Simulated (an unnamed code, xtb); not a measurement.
## Relative energy of two structures of CuGeH5Si

We compare I, a singlet given by its coordinates, with II, a singlet given by its coordinates. Both are isolated molecules in the gas phase, relaxed with PBE0-D3(BJ)/pcseg-1.

I (Å):

```tsv
atom	x (Å)	y (Å)	z (Å)
Cu	-1.3391	0.0033	0.0324
Ge	-0.0682	1.5893	1.2935
Si	0.9762	-0.3757	0.0461
H	-0.1709	-1.2172	-0.6804
H	-1.2720	0.4774	1.7788
H	1.8598	-0.0450	-1.1093
H	-1.0453	1.7860	-0.0946
H	1.6213	-1.4337	0.8766
```

Close contacts (Å): Cu1–Ge2 2.39, Cu1–Si3 2.35, Ge2–Si3 2.55, Cu1–H4 1.83, Cu1–H5 1.81, Cu1–H7 1.81, Ge2–H5 1.71, Ge2–H7 1.71, Si3–H4 1.60, Si3–H6 1.49, Si3–H8 1.49.

II (Å):

```yaml
atoms:
  - { symbol: Cu, position_ang: [1.3498, -0.2831, 0.6545] }
  - { symbol: Ge, position_ang: [-0.9480, 0.1129, 1.1578] }
  - { symbol: Si, position_ang: [0.0117, 0.4561, -1.1521] }
  - { symbol: H, position_ang: [-1.9328, -1.0439, 1.3892] }
  - { symbol: H, position_ang: [1.2770, 1.1806, -0.4590] }
  - { symbol: H, position_ang: [0.7993, -0.9419, -0.9732] }
  - { symbol: H, position_ang: [-1.3938, 1.3407, 1.9673] }
  - { symbol: H, position_ang: [0.3220, -0.4097, 2.1298] }
```

Close contacts (Å): Cu1–Ge2 2.39, Cu1–Si3 2.37, Ge2–Si3 2.52, Cu1–H5 1.84, Cu1–H6 1.84, Cu1–H8 1.80, Ge2–H4 1.54, Ge2–H7 1.54, Ge2–H8 1.68, Si3–H5 1.61, Si3–H6 1.61.

**Question.** Estimate which is lower in electronic energy at CCSD(T)/def2-TZVP, and by roughly how much.

**Answer.** The CCSD(T)/def2-TZVP calculation puts structure I lower, by 0.407 eV.

Level by level:

```json
{"level": "PBE0-D3(BJ)/pcseg-1", "geometry": "PBE0-D3(BJ)/pcseg-1", "E(II) − E(I) (eV)": "+0.506", "departure from the last row (eV)": "+0.099", "job, with rough time for the two": "optimisation, 1.7 min"}
{"level": "HF/def2-TZVP", "geometry": "PBE0-D3(BJ)/pcseg-1", "E(II) − E(I) (eV)": "+0.447", "departure from the last row (eV)": "+0.040", "job, with rough time for the two": "part of the CCSD(T) run"}
{"level": "MP2/def2-TZVP", "geometry": "PBE0-D3(BJ)/pcseg-1", "E(II) − E(I) (eV)": "+0.441", "departure from the last row (eV)": "+0.035", "job, with rough time for the two": "part of the CCSD(T) run"}
{"level": "CCSD(T)/def2-TZVP", "geometry": "PBE0-D3(BJ)/pcseg-1", "E(II) − E(I) (eV)": "+0.407", "departure from the last row (eV)": "", "job, with rough time for the two": "single point, 3.4 min"}
```

The levels shown agree on the order. The largest departure from CCSD(T)/def2-TZVP is that of PBE0-D3(BJ)/pcseg-1, 0.099 eV. Levels run at GFN2-xTB geometries aren't shown.

With harmonic frequencies from PBE0-D3(BJ)/pcseg-1 (ideal gas, rigid rotor, one conformer each, 298.15 K, 1 atm): on the last row, ΔE + ΔZPE = +0.398, ΔH = +0.399, ΔG = +0.398 eV.

The T1 diagnostic of structures I and II is large, so the coupled-cluster value is less sure. The correlated steps freeze 19 core orbitals; the filled d shell of Ge is correlated; the last core shell of Cu is correlated, in a basis made for valence electrons. Codes used: unnamed code; the last row on 2 threads of Arm Neoverse V1 on a shared host.
